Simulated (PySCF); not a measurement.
Distorted geometries of Pt(C2H4)2

Pt(C2H4)2 (singlet). PySCF 2.14.0, RKS BP86, Pt def2-SVP with ECP60, C def2-SVP, H def2-SVP; non-relativistic Hamiltonian with scalar-relativistic core potentials where named; density fitting; no spin-orbit coupling. Relaxed geometry:

```xyz
13

Pt    0.0000    0.0000    0.0000
C     0.4988    0.4988    2.0258
C    -0.4988   -0.4988    2.0258
H     0.2397    1.5577    2.2023
H     1.5577    0.2397    2.2023
H    -1.5577   -0.2397    2.2023
H    -0.2397   -1.5577    2.2023
C     0.4988   -0.4988   -2.0258
C    -0.4988    0.4988   -2.0258
H     0.2397   -1.5577   -2.2023
H     1.5577   -0.2397   -2.2023
H    -1.5577    0.2397   -2.2023
H    -0.2397    1.5577   -2.2023
```

Task: Order these distorted geometries by energy above the relaxed one, lowest first.
A.
```xyz
13

Pt    0.1493    0.0187   -0.0996
C     0.5097    0.5972    1.9050
C    -0.3906   -0.5889    2.1399
H     0.1672    1.5351    2.2174
H     1.5050    0.1927    2.1130
H    -1.5108   -0.1652    2.2405
H    -0.2361   -1.7907    2.2626
C     0.4652   -0.4066   -1.9523
C    -0.4114    0.5312   -1.9906
H     0.0710   -1.5767   -2.2569
H     1.6071   -0.1841   -2.1282
H    -1.6216    0.3725   -2.2877
H    -0.3040    1.4647   -2.1632
```
B.
```xyz
13

Pt   -0.0550   -0.1483   -0.0074
C     0.3931    0.3972    2.2620
C    -0.5856   -0.5053    2.1256
H     0.2210    1.3489    2.1420
H     1.5824    0.4470    2.2856
H    -1.2479   -0.4520    2.4645
H    -0.2053   -1.4702    2.2320
C     0.5515   -0.4652   -2.0042
C    -0.2874    0.8484   -2.2579
H     0.2691   -1.7477   -2.3779
H     1.2885   -0.2086   -2.4617
H    -1.5841    0.3096   -2.2167
H    -0.3404    1.6462   -2.1860
```
C.
```xyz
13

Pt    0.0887   -0.0720    0.1375
C     0.5856    0.6870    1.8350
C    -0.4923   -0.3496    2.2315
H     0.3465    1.6493    2.2361
H     1.5150    0.1208    2.2330
H    -1.3889   -0.2662    2.1562
H    -0.3109   -1.5858    2.0820
C     0.5491   -0.4654   -2.1109
C    -0.5185    0.6518   -1.8787
H     0.1717   -1.7157   -2.1484
H     1.4720   -0.2593   -2.2268
H    -1.5989    0.1872   -2.3015
H    -0.4193    1.4178   -2.2450
```

Result: A (3.25 eV), C (6.49 eV), B (13.52 eV).

Task: Which forces (eV/Å) act in the one that lies 3.25 eV up?

Result: 
```
Pt  -1.53  0.09  4.63
C   -0.07 -6.20  0.74
C   -1.68  2.08 -1.42
H   -0.49  2.01  0.42
H    0.96  1.00  0.03
H    1.87 -1.58 -0.03
H    0.11  2.98 -0.26
C    6.28 -8.27 -3.85
C   -9.64 -1.55 -0.64
H    1.40  2.76  0.84
H   -1.61 -0.57 -0.11
H    2.73 -0.21  0.85
H    1.66  7.46 -1.21
```
Forces carry noise of the integration grid, about 0.01 to 0.03 eV/Å.

Time and hardware: 3 timed runs behind this (inputs of 13 atoms) took 13 to 47 s of wall time each, on 2 threads of Intel Xeon Platinum 8375C (Ice Lake). The hosts were shared, so the times are rough.
